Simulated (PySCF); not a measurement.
GeBH6NO5

GeBH6NO5 is a molecule drawn to mimic a surface site (built as: Ge site whose three back bonds go to OH, OB(OH)2, NH2; end group OH), neutral, singlet. The structure, one conformer, was relaxed in the gas phase by PBE0-D3(BJ)/def2-SVP. No frequency run checks that it is a minimum.

SMILES: [NH2][Ge]([OH])([OH])[O]B(O)O

```xyz
14

Ge   -1.100   -0.239    0.121
O    -2.037   -1.249    1.205
O     0.595   -0.796    0.012
B     1.720   -0.043    0.065
O     2.959   -0.608    0.029
O     1.633    1.331    0.149
N    -1.798   -0.478   -1.515
O    -1.056    1.365    0.851
H    -2.036   -0.879    2.095
H     2.898   -1.567   -0.030
H     2.501    1.745    0.188
H    -1.313   -0.026   -2.283
H    -2.800   -0.332   -1.588
H    -0.172    1.747    0.715
```
(Å; atoms numbered from 1)

Shieldings: GIAO PBE0/pcSseg-1. Shifts are against computed references at the same level: H TMS (σ 31.27 ppm). Core levels by delta-SCF with SCAN, pcX-2 on the ionised atom and pcseg-1 elsewhere, spin-free X2C; from the vacuum level, for chosen atoms.

Question: Give the NMR and core-level values of the distinct atoms.

Answer: 
```
atoms   bonded to  σ (ppm)  δ (ppm)  core level (eV)
  Ge1   1 N + 3 O   1316.2        -                -
   O2  1 Ge + 1 H    287.6        -        1s 538.34
   O3  1 B + 1 Ge    220.0        -        1s 537.99
   B4         3 O     82.4        -        1s 198.39
   O5   1 B + 1 H    245.4        -                -
   O6   1 B + 1 H    253.5        -                -
   N7  1 Ge + 2 H    245.5        -        1s 404.97
   O8  1 Ge + 1 H    267.5        -        1s 537.72
   H9         1 O    30.05     1.22                -
  H10         1 O    28.07     3.20                -
  H11         1 O    28.21     3.05                -
  H12         1 N    30.92     0.34                -
  H13         1 N    30.65     0.62                -
  H14         1 O    27.23     4.03                -
```

Values are those of this one static structure; atoms that internal rotation interchanges would show their mean in an NMR spectrum.

Question: By CAM-B3LYP/def2-SVPD (TDDFT singlets, Tamm-Dancoff triplets, ionisation by delta-SCF), where does absorption start, and what does vertical ionisation take?

Answer: The lowest singlet lies at 6.60 eV (f 0.048), the strongest of the first 6 at 7.73 eV (f 0.064), the lowest triplet at 6.14 eV; vertical ionisation takes 10.41 eV.

Shieldings and excitations lack spin-orbit coupling, which matters at and next to atoms heavier than Zn.

Timing: 3 timed runs behind this (inputs of 14 atoms) took 36 s to 4.4 min of wall time each, on one thread of Arm Neoverse V1. For example: PBE0/pcSseg-1 NMR shielding, 36 s; TDDFT CAM-B3LYP/def2-SVPD, 4.4 min. The times give a sense of scale, and aren't a controlled comparison. The hosts were shared, so the times are rough.
